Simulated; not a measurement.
Species: Bh V. Configuration: [Xe] 4f14 5d10 5f14 6s1 6p6 6d3 7p1 (not the ground configuration).

Method: scalar-relativistic Kohn-Sham, exchange-only r2SCAN, spin-polarised, spherical densities, finite nucleus; open shells are filled with parallel spins first (spin-orbit coupling, left out, can overturn this in heavy ions); meta-GGA in the generalised Kohn-Sham scheme; Fermi nuclear charge, rms radius 5.97 fm (estimated from 0.836 A^(1/3) + 0.57 fm); computed with a radial shooting solver on a logarithmic mesh with Libxc functionals.

Energy parts (eV):
part                   energy
total             -1128477.42
kinetic            1439605.08
electron-nucleus  -2954200.51
Hartree             402886.84
exchange            -16768.83

Orbitals (lengths in bohr, moments of r in powers of bohr; r(90%) holds 90 % of the orbital's charge):
orbital,occ.,eigenvalue (eV),r(90%),<r^4>
1s up,1,-170090.5,0.0202,8.311e-08
1s down,1,-170090.3,0.0202,8.311e-08
2s up,1,-33946.59,0.0707,0.00001044
2s down,1,-33946.35,0.0707,0.00001044
2p up,3,-26317.30,0.0725,0.00001161
2p down,3,-26317.07,0.0725,0.00001161
3s up,1,-9030.725,0.172,0.0003685
3s down,1,-9030.631,0.172,0.0003685
3p up,3,-6974.851,0.187,0.0005121
3p down,3,-6974.754,0.187,0.0005121
3d up,5,-5597.820,0.177,0.0004085
3d down,5,-5597.643,0.177,0.0004085
4s up,1,-2552.517,0.355,0.006952
4s down,1,-2552.220,0.355,0.006951
4p up,3,-1884.223,0.397,0.01072
4p down,3,-1883.945,0.397,0.01072
4d up,5,-1356.876,0.419,0.01310
4d down,5,-1356.545,0.419,0.01310
4f up,7,-849.2435,0.415,0.01243
4f down,7,-848.9313,0.414,0.01242
5s up,1,-665.3169,0.701,0.1071
5s down,1,-664.6344,0.701,0.1071
5p up,3,-448.0882,0.808,0.1882
5p down,3,-447.4965,0.807,0.1874
5d up,5,-260.2446,0.938,0.3375
5d down,5,-259.4892,0.935,0.3332
6s up,1,-149.0239,1.48,2.120
6s down,0,-145.8332,1.47,2.059
6p up,3,-93.2828,1.84,5.002
6p down,3,-89.1860,1.82,4.812
5f up,7,-86.9129,1.26,1.100
5f down,7,-85.4354,1.24,1.031
6d up,3,-47.5053,2.55,18.03
6d down,0,-42.6865,2.52,17.46
7p up,1,-31.2851,4.06,119.4

The highest occupied level is 7p up at -31.285 eV. The configuration is held as typed, so some empty levels lie below it. The electron density at the nucleus is 2.565e+07 e/bohr^3 (large components only). Spin moment in Bohr magnetons: 5. Summed over all electrons, <r^2> = 53.53 bohr^2, which gives a Langevin (diamagnetic) susceptibility term of -42.4 x 10^-6 cm^3/mol. The density falls to 0.001 e/bohr^3 at r = 4.00 bohr. The spin density at the nucleus is 8064 e/bohr^3 (1s 31, 2s 2, 3s 17, 4s 17, 5s 23, 6s 7975).

The calculation behind this needed 0.29 s (wall time) on one thread (processor not recorded).
